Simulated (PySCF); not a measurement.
A species of formula C6H18N2Si has this rotational fingerprint, computed with PBE0/pcSseg-1 in PySCF (dipole) on a GFN2-xTB geometry, gas phase:

```
Rotational constants : A = 1886, B = 904.3, C = 732.9 MHz
Dipole components    : |μa| = 0.91 D, |μb| = 0.35 D, |μc| = 0.12 D
Inertial defect      : -137.24 u·Å²
κ                    : -0.70
```

Task: Which structure is it? (One computed conformer of each.)
A. `[CH3:1][CH2:2][CH2:3][N:4]([CH3:5])[SiH2:6][N:7]([CH3:8])[CH3:9]` with C1–C2–C3–N4 -174°, C2–C3–N4–C5 -70°, C3–N4–Si6–N7 49°, N4–Si6–N7–C8 -161°
B. `[CH3:1][CH2:2][N:3]([CH2:4][CH:5]([CH3:6])[CH3:7])[NH:8][SiH3:9]` with C1–C2–N3–C4 171°, C2–N3–C4–C5 -168°, N3–C4–C5–C6 60°, C2–N3–N8–Si9 124°
C. `[CH3:1][CH:2]([CH3:3])[NH:4][N:5]([SiH3:6])[CH:7]([CH3:8])[CH3:9]` with C1–C2–N4–N5 146°, C2–N4–N5–Si6 64°, N4–N5–C7–C8 69°
D. `[CH3:1][NH:2][N:3]([SiH3:4])[CH2:5][C:6]([CH3:7])([CH3:8])[CH3:9]` with C1–N2–N3–Si4 68°, N2–N3–C5–C6 -76°

Result: D. It is CNN([SiH3])CC(C)(C)C, an asymmetric top, point group C1. The candidates at the same level (rigid rotor, commonest isotopes):

```tsv
SMILES	A (MHz)	B (MHz)	C (MHz)	μa (D)	μb (D)	μc (D)	Δ (u·Å²)	point group	rotor
CNN([SiH3])CC(C)(C)C	1886	904.3	732.9	0.91	0.35	0.12	-137.24	C1	asymmetric top
CCN(CC(C)C)N[SiH3]	1619	896.1	685.0	0.33	0.88	0.97	-138.33	C1	asymmetric top
CC(C)NN([SiH3])C(C)C	1484	1080	756.3	0.62	0.01	0.14	-140.24	C1	asymmetric top
CCCN(C)[SiH2]N(C)C	1743	811.5	672.5	0.22	0.24	0.37	-161.18	C1	asymmetric top
```

`CCCN(C)[SiH2]N(C)C` has B 10 % too low; `CC(C)NN([SiH3])C(C)C` has A 21 % too low; `CCN(CC(C)C)N[SiH3]` has A 14 % too low. No structure here is proved a minimum.

Run times: 4 timed runs behind this (PBE0/pcSseg-1 NMR shielding; inputs of 27 atoms) took 57 s to 3.6 min of wall time each, on one thread of Arm Neoverse V1 (where recorded). Some hosts were shared with other jobs, which can slow a run.
